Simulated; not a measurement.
Cf2+, configuration [Rn] 5f10 (the NIST ground configuration). Method: scalar-relativistic Kohn-Sham, BLYP, spin-unpolarised, spherical densities, point nucleus; computed with a radial shooting solver on a logarithmic mesh with Libxc functionals.

Normalised radial functions P(r) = r R(r), r in bohr:

r	4f	5p	6p
0.0007019	0.0000	0.0041	0.0016
0.0008236	0.0000	0.0053	0.0020
0.0009665	0.0000	0.0068	0.0026
0.001125	0.0000	0.0087	0.0033
0.00132	0.0000	0.0112	0.0043
0.00155	0.0000	0.0143	0.0055
0.001804	0.0000	0.0182	0.0070
0.002117	0.0000	0.0233	0.0090
0.002484	0.0000	0.0298	0.0115
0.002892	0.0000	0.0376	0.0145
0.003394	0.0000	0.0479	0.0185
0.003983	0.0000	0.0609	0.0235
0.004637	0.0000	0.0762	0.0294
0.005441	0.0001	0.0960	0.0370
0.006385	0.0001	0.1202	0.0463
0.007433	0.0002	0.1477	0.0569
0.008723	0.0003	0.1818	0.0700
0.01024	0.0006	0.2213	0.0852
0.01192	0.0010	0.2631	0.1013
0.01398	0.0018	0.3103	0.1195
0.01641	0.0032	0.3579	0.1377
0.01911	0.0054	0.3992	0.1536
0.02242	0.0093	0.4324	0.1663
0.02631	0.0159	0.4463	0.1715
0.03063	0.0262	0.4321	0.1658
0.03594	0.0435	0.3780	0.1447
0.04218	0.0710	0.2754	0.1048
0.04911	0.1110	0.1306	0.0488
0.05763	0.1739	-0.0640	-0.0264
0.06762	0.2654	-0.2792	-0.1091
0.07873	0.3860	-0.4662	-0.1805
0.09239	0.5542	-0.5937	-0.2281
0.1084	0.7665	-0.5956	-0.2262
0.1262	1.0031	-0.4468	-0.1657
0.1481	1.2720	-0.1359	-0.0427
0.1738	1.5316	0.2706	0.1149
0.2023	1.7332	0.6360	0.2518
0.2375	1.8572	0.8579	0.3253
0.2787	1.8581	0.7970	0.2814
0.3244	1.7346	0.4489	0.1242
0.3807	1.4901	-0.1413	-0.1187
0.4467	1.1703	-0.7844	-0.3526
0.5201	0.8487	-1.2592	-0.4736
0.6103	0.5434	-1.4804	-0.4273
0.7162	0.3074	-1.3945	-0.1987
0.8338	0.1573	-1.1129	0.1282
0.9785	0.0669	-0.7449	0.4878
1.148	0.0239	-0.4224	0.7666
1.337	0.0075	-0.2102	0.9026
1.569	0.0018	-0.0843	0.9016
1.841	0.0003	-0.0276	0.7843
2.143	0.0001	-0.0078	0.6131
2.515	0.0000	-0.0016	0.4211
2.951	0.0000	-0.0002	0.2555
3.436	0.0000	0.0000	0.1402
4.032	0.0000	0.0000	0.0640
4.731	0.0000	0.0000	0.0243
5.508	0.0000	0.0000	0.0080
6.464	0.0000	0.0000	0.0019
7.585	0.0000	0.0000	0.0004
8.831	0.0000	0.0000	0.0001
10.36	0.0000	0.0000	0.0000

4f: eigenvalue -529.20 eV, 0 radial nodes, <r> = 0.316 bohr, 90 % of the charge inside 0.485 bohr. 5p: eigenvalue -276.28 eV, 3 radial nodes at r = 0.0548, 0.157, 0.368 bohr, <r> = 0.667 bohr, 90 % of the charge inside 0.947 bohr. 6p: eigenvalue -38.308 eV, 4 radial nodes at r = 0.0546, 0.155, 0.353, 0.788 bohr, <r> = 1.65 bohr, 90 % of the charge inside 2.39 bohr.

The run behind this needed 0.29 s (wall time) on one thread (processor not recorded).
